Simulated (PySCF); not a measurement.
C₂H₃S (SMILES [CH-]1CS1), charge -1, singlet, at a GFN2-xTB geometry, with bond 5-3 at 1.4 times its length.

The PySCF input:
```python
from pyscf import gto, scf, mcscf
import numpy

mol = gto.M(
    atom='''
C    -0.080061   -0.811180   -0.867361
S    -0.019105   -0.027651    0.834769
C    -0.018401    0.667966   -0.832718
H     0.966939   -1.195189   -1.042215
H     1.223566    1.515387   -1.184847
H    -0.939205    1.223615   -1.029387
''',
    basis='6-31g',
    charge=-1,
    spin=0,
    verbose=3,
)

mf = scf.RHF(mol)
mf.kernel()
mc = mcscf.CASSCF(mf, 3, 4)
mc.fix_spin_(ss=0.0)
mc = mc.state_average_([0.5, 0.5])
mc.kernel()
```

Question: What does this run give for the number of basis functions, SCF-reference HOMO-LUMO gap, SCF-reference HOMO energy, SCF-reference Mulliken (on the basis functions themselves) charges in atom order?

Answer: 
The number of basis functions is 37 and the SCF-reference HOMO-LUMO gap comes out as 11.06 eV. The SCF-reference HOMO energy comes out as -1.75 eV and the SCF-reference Mulliken (on the basis functions themselves) charges in atom order is C1 -0.48, S2 -0.21, C3 -0.43, H4 0.05, H5 -0.07, H6 0.15.
